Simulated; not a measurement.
Reactions of C$_{2}$H$_{8}$O$_{2}$Si$_{2}$ (`C=C[Si](O)(O)[SiH3]`).

Isolated molecules relaxed with PBE0-D4/def2-TZVP; ΔE leaves out vibrations. CBS: MP2 limit from def2 TZ/QZ plus the TZ coupled-cluster correction, frozen cores. This one scheme is used for every species. DFT in def2-TZVPP. For Br, Ga outer-core shells are correlated without core-valence functions, which leaves a few kJ/mol of doubt a bond. Scalar relativity is left out up to krypton. One conformer a species, not always the lowest.

| reaction | CCSD(T)/CBS(def2) (kcal/mol) |
| --- | --- |
| `C=C[Si](O)(O)[SiH3]` + HBr → `O[Si](O)([SiH3])Br` + ethylene | -24.9 |
| `C=C[Si](O)(O)[SiH3]` + `CC(=O)O[SiH3]` → `O[Si](O)([SiH3])O[SiH3]` + `C=CC(C)=O` | ? |
| `C=C[Si](O)(O)[SiH3]` → `C=C[SiH](O)[SiH2]O` | ? |
| `C=C[Si](O)(O)[SiH3]` + silanol → `O[Si](O)([SiH3])O[SiH3]` + ethylene | ? |
| `C=C[Si](O)(O)[SiH3]` → `O[Si@H]1C[Si@@H](O)C1` | -25.0 |
| `C=C[Si](O)(O)[SiH3]` → `C=C[SiH2][SiH](O)O` | 3.3 |
| `C=C[Si](O)(O)[SiH3]` + `[OH][Ga]([OH])[Br]` → `[OH][Ga]([Br])[O][SiH3]` + `C=C[SiH](O)O` | -25.8 |
| `C=C[Si](O)(O)[SiH3]` + `OB(O)Br` → `OB(Br)O[SiH3]` + `C=C[SiH](O)O` | -24.0 |
| `C=C[Si](O)(O)[SiH3]` + H–F → `C=C[Si](O)(O)F` + SiH₄ | -40.9 |
| `C=C[Si](O)(O)[SiH3]` + H₂ → `O[SiH](O)[SiH3]` + ethylene | -1.8 |

Task: Fill in the missing values. (Estimate.)

Result: The calculation gave: `C=C[Si](O)(O)[SiH3]` + `CC(=O)O[SiH3]` → `O[Si](O)([SiH3])O[SiH3]` + `C=CC(C)=O`: -24.8 kcal/mol; `C=C[Si](O)(O)[SiH3]` → `C=C[SiH](O)[SiH2]O`: +9.4 kcal/mol; `C=C[Si](O)(O)[SiH3]` + silanol → `O[Si](O)([SiH3])O[SiH3]` + ethylene: -30.8 kcal/mol.

Largest T1 diagnostic: 0.014, for `CC(=O)O[SiH3]`.

Wall times of runs on species here (2 to 14 atoms): PBE0-D4/def2-TZVPP single point (21 runs), 0.05 to 8.5 s each on 2 to 4 threads, plus one NVIDIA H100 GPU for 5 of the runs; PBE0-D4/def2-TZVP vibrational analysis (16 runs), 0.15 s to 3 min each on 2 to 4 threads, plus one NVIDIA H100 GPU for 3 of the runs. They ran on various AMD EPYC, Arm Neoverse and Intel Xeon processors (where recorded). Some hosts and some GPUs were shared with other jobs. The program was a development build.
